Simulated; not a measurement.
Problem. Charge is removed step by step from the 7s1/2 level of neutral lawrencium, starting from [Rn] 5f14 7s2 7p1. Calculated with a radial shooting solver on a logarithmic mesh with Libxc functionals: Dirac Kohn-Sham, PBE, spin-unpolarised, spherical densities, finite nucleus; open shells fill j = l - 1/2 first; Fermi nuclear charge, rms radius 5.95 fm (estimated from 0.836 A^(1/3) + 0.57 fm). At the starting occupation the eigenvalue is -6.075 eV. Estimate the energy to remove one whole electron from this level, the eigenvalue at the end, and how far E(n) bends from a straight line.

Solution. Delta-SCF 9.033 eV; final eigenvalue -12.130 eV; the deviation from the straight line is -0.758 eV at 0.5 electron removed, the largest on the grid computed. Slater's transition state (half an electron removed) gives 8.998 eV. Integrating minus the eigenvalue over the occupation (Janak's theorem) gives 9.033 eV. The mean slope of the eigenvalue, de/dn, is 6.05 eV per electron.

Time and hardware: 5 timed runs behind this needed 0.2 to 0.22 s of wall time each (median 0.2 s), on one thread (processor not recorded).
